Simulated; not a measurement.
A nudged elastic band was laid between two geometries of BH5N2O + H2 (11 atoms, charge 0, multiplicity 1).

Theory: RKS BLYP-D4/def2-SVP.

- movable images: 7
- climbing image: yes
- spring: 5.0 eV/Å²
- optimiser: quadratic models (default)
- start path: through a guess of the saddle point
- force threshold: 0.03 eV/Å
- iteration limit: 60
- end points: relaxed

First end point:

```xyz
11
Properties=species:S:1:pos:R:3
B -0.034 -0.297 -0.212
O 0.013 0.042 1.147
H -0.865 0.083 1.562
N 1.223 -0.383 -0.885
H 1.324 -0.532 -1.886
H 2.083 -0.094 -0.422
N -1.280 -0.532 -0.890
H -2.164 -0.650 -0.395
H -1.325 -0.873 -1.849
H 0.084 3.123 2.000
H 0.154 2.393 1.767
```

Last end point:

```xyz
11
Properties=species:S:1:pos:R:3
B 0.130 0.628 -0.693
O -0.380 0.084 2.288
H -0.808 -0.043 1.410
N 1.334 -0.072 -0.933
H 1.404 -1.089 -1.002
H 2.240 0.388 -0.872
N -1.149 -0.022 -0.598
H -1.293 -1.005 -0.842
H -2.010 0.522 -0.660
H 0.163 1.833 -0.548
H -0.419 1.056 2.386
```

Problem. What changes between the two ends?

Solution. Bonds broken: B1–O2, H10–H11. Bonds formed: B1–H10, O2–H11. BH5N2O + H2 becomes BH5N2 + H2O.

Problem. What energy profile does the band end with?

Solution. It converged. The highest image is number 4 of 0 to 8, 2.37 eV above the first end and 1.64 eV above the last; the last end lies 0.73 eV above the first. The profile has 2 maxima (images 4, 7) with wells between them (image 5): this band takes more than one step, which may be the mechanism or a detour left from its start path. Neighbouring images differ by up to 1.9 eV, so the band resolves the path poorly. A vibrational analysis at the climbing image gives one clearly imaginary mode, 1272i cm⁻¹: a first-order saddle point. The orbitals stay closed-shell, which can raise the energy where a bond breaks towards radicals; this wasn't checked here.

| image | path coordinate (Å) | energy (eV) | B1–O2 (Å) | H10–H11 (Å) | B1–H10 (Å) |
| --- | --- | --- | --- | --- | --- |
| 0 | 0.00 | 0.00 | 1.40 | 0.77 | 4.07 |
| 1 | 1.08 | 0.00 | 1.40 | 0.77 | 3.75 |
| 2 | 2.15 | 0.04 | 1.40 | 0.77 | 3.19 |
| 3 | 3.23 | 0.42 | 1.41 | 0.77 | 2.39 |
| 4 | 4.30 | 2.37 | 1.68 | 1.07 | 1.48 |
| 5 | 5.96 | 0.80 | 2.84 | 2.10 | 1.22 |
| 6 | 7.62 | 1.12 | 3.01 | 2.41 | 1.22 |
| 7 | 9.28 | 1.12 | 3.10 | 2.93 | 1.22 |
| 8 | 10.94 | 0.73 | 3.07 | 3.09 | 1.21 |

Problem. What is the geometry of the highest image?

Solution. 
```xyz
11
Properties=species:S:1:pos:R:3
B -0.010 0.295 -0.101
O 0.085 0.090 1.562
H -0.775 -0.251 1.887
N 1.231 0.130 -0.835
H 1.464 -0.839 -1.076
H 2.058 0.599 -0.460
N -1.228 -0.318 -0.607
H -2.122 -0.120 -0.154
H -1.346 -0.281 -1.623
H -0.092 1.741 0.202
H -0.052 1.235 1.141
```

Run time: 11 min on 2 threads of Intel(R) Xeon(R) Platinum 8259CL CPU @ 2.50GHz (Skylake/Cascade Lake), with other jobs on the host, peak memory 0.16 GiB.
